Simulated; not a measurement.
A set of 12 reactions (ligand exchange), with CCSD(T)/CBS values in kJ/mol:

```tsv
reaction	ΔE
`[SiH3][AlH][GeH3]` + `B[SiH](O)[SiH3]` → `B[SiH]([SiH3])O[SiH3]` + `[AlH2][GeH3]`	-94.7
`[SiH3][SiH2][SnH3]` + `[OH][In]([F])[F]` → `[F][In]([F])[O][SiH3]` + `[SiH3][SnH3]`	-86.8
`[SiH3][CH2][AlH][Br]` + `O[Si](O)(F)O[SiH3]` → `O[Si](F)(O[SiH3])O[SiH3]` + `[CH3][AlH][Br]`	-93.3
`C[SiH2]/N=C/F` + `[SH][Ti]([Cl])([Cl])[Cl]` → `C[SiH2][S][Ti]([Cl])([Cl])[Cl]` + `N=CF`	-31.6
`Cl[Si](Cl)(Cl)[GeH3]` + `CN[SiH2]F` → `C[N]([GeH3])[SiH2]F` + `Cl[SiH](Cl)Cl`	8.5
`N[SiH](F)/N=C/O` + `[OH][SnH3]` → `N[SiH](F)[O][SnH3]` + `N=CO`	-75.7
`O[SiH2][GeH2][F]` + NH₃ → `[NH2][GeH2][F]` + `O[SiH3]`	-15.0
`[OH][Ge]([F])([F])[F]` + CH₃OH → `C[O][Ge]([F])([F])[F]` + H₂O	-4.7
`N[SiH2][SiH2]Cl` + `O[SiH](O)F` → `O[SiH](F)O[SiH2]Cl` + `N[SiH3]`	-124.8
`BC(=C)CC` + `O[SiH2]S[SiH3]` → `BO[SiH2]S[SiH3]` + `C=CCC`	-112.5
`O[SiH](O)/C=C\[SiH2]Cl` + `[NH2][GeH3]` → `Cl[SiH2][NH][GeH3]` + `C=C[SiH](O)O`	-75.1
`C=C[SiH2]N[SiH3]` + `C=NC=N` → `C=N/C=N/[SiH3]` + `C=C[SiH2]N`	19.8
```

Computed with an electronic-structure code on PBE0-D4/def2-TZVP structures; ΔE is electronic, products minus reactants. CCSD(T)/CBS adds triple-zeta CCSD(T) − MP2 to the extrapolated MP2 energy (def2 sets, frozen cores). This one scheme is used for every species. Double bonds are as drawn, so ΔE can hold a change between cis and trans. Functionals use def2-TZVPP. B3LYP here is the variant with VWN-RPA as its local correlation; programs differ in this. def2 core potentials past Kr. For Br, Ge, In, Sn, Ti outer-core shells are correlated without core-valence functions, which leaves a few kJ/mol of doubt a bond. Scalar relativity is left out up to krypton. Each species was taken in one conformer, which may not be the lowest.

(1) Give the mean, mean absolute and largest difference (level minus CCSD(T)/CBS, kJ/mol) for: ωB97X-V, ωB97M-V, PBE, r2SCAN, PBE0, B3LYP, HF/def2-TZVPP, MP2/def2-TZVPP, CCSD/def2-TZVPP, CCSD(T)/def2-TZVPP, HF/def2-QZVPP, MP2/def2-QZVPP, HF/CBS(def2), MP2/CBS(def2). (An estimate is asked.)

The largest T1 diagnostic in the set is 0.026, for `[SH][Ti]([Cl])([Cl])[Cl]` (customary mark 0.02).

CCSD(T)/CBS is a level of theory with its own doubt, and the functionals carry their triple-zeta basis error, so these figures describe this set and don't rank the functionals.

Answers

(1) Computed: 
```tsv
level	mean	mean absolute	largest
ωB97X-V	1.6	2.7	8.0
ωB97M-V	0.8	3.2	7.3
PBE	14.2	15.5	30.4
r2SCAN	4.8	5.9	9.1
PBE0	9.9	10.7	20.9
B3LYP	2.8	6.0	22.3
HF/def2-TZVPP	-11.1	16.9	-33.6
MP2/def2-TZVPP	-3.3	4.4	-10.6
CCSD/def2-TZVPP	-1.7	4.0	9.2
CCSD(T)/def2-TZVPP	-0.4	1.9	-5.1
HF/def2-QZVPP	-12.3	18.2	-36.3
MP2/def2-QZVPP	-3.5	4.2	-9.4
HF/CBS(def2)	-12.5	18.4	-36.7
MP2/CBS(def2)	-2.8	3.8	-8.7
```

Wall-clock times of runs on species here (3 to 14 atoms): PBE0-D4/def2-TZVPP single point (48 runs), 0.2 to 24 s each on 2 to 4 threads, plus one NVIDIA H100 GPU for 4 of the runs; wB97M-V/def2-TZVPP single point (48 runs), 0.55 to 41 s each on 2 to 4 threads, plus one NVIDIA H100 GPU for 4 of the runs; MP2/def2-QZVPP single point (37 runs), 4.3 s to 1.8 min each on 2 to 4 threads, plus one NVIDIA H100 GPU for 6 of the runs; PBE0-D4/def2-TZVP vibrational analysis (36 runs), 0.8 s to 7.1 min each on 2 to 4 threads, plus one NVIDIA H100 GPU for 2 of the runs. They ran on various AMD EPYC, Arm Neoverse and Intel Xeon processors (where recorded). Some hosts and some GPUs were shared, and the program was a development build.
